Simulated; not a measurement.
Q: These are the eigenvalues of the occupied orbitals of an atom or ion with whole-number occupations (eV). Method: Dirac Kohn-Sham, revPBE, spin-unpolarised, spherical densities, finite nucleus; Fermi nuclear charge, rms radius of each element as measured or else 0.836 A^(1/3) + 0.57 fm; computed with a radial shooting solver on a logarithmic mesh with Libxc functionals.

orbital  eigenvalue
1s1/2     -221567.0
2s1/2     -46283.09
2p1/2     -45398.03
2p3/2     -30623.98
3s1/2     -12575.61
3p1/2     -12082.05
3p3/2     -8475.968
3d3/2     -7643.422
3d5/2     -7073.754
4s1/2     -3708.175
4p1/2     -3452.148
4p3/2     -2406.248
4d3/2     -1996.007
4d5/2     -1838.173
4f5/2     -1302.326
4f7/2     -1255.092
5s1/2     -1030.910
5p1/2     -910.9727
5p3/2     -599.8113
5d3/2     -422.0207
5d5/2     -379.9056
6s1/2     -227.2543
6p1/2     -179.9813
5f5/2     -166.4447
5f7/2     -156.6425
6p3/2     -105.0869
6d3/2      -47.0546
6d5/2      -39.8599
7s1/2      -33.2038
7p1/2      -20.1774
7p3/2       -9.4420
7d3/2       -0.7132
7d5/2       -0.5748

Which element is it, and in what charge state? The configuration may be excited. Open shells, if any, are shared by 2j + 1.

A: Z = 118, oganesson, charge 0: Og in [Rn] 5f14 6d9 7s2 7p6 7d1. The list shows which subshells hold electrons but not how many an open one holds; the 1s level, -8142.4 hartree, gives Z - s = 127.6 by -(Z - s)^2/2, which with screening and relativity narrows Z to a few neighbours, and the depths of the outer levels then fix element, charge and occupations together.

The calculation behind this took 0.33 s on one thread of Arm Neoverse N1. The host was shared, so the time is rough.
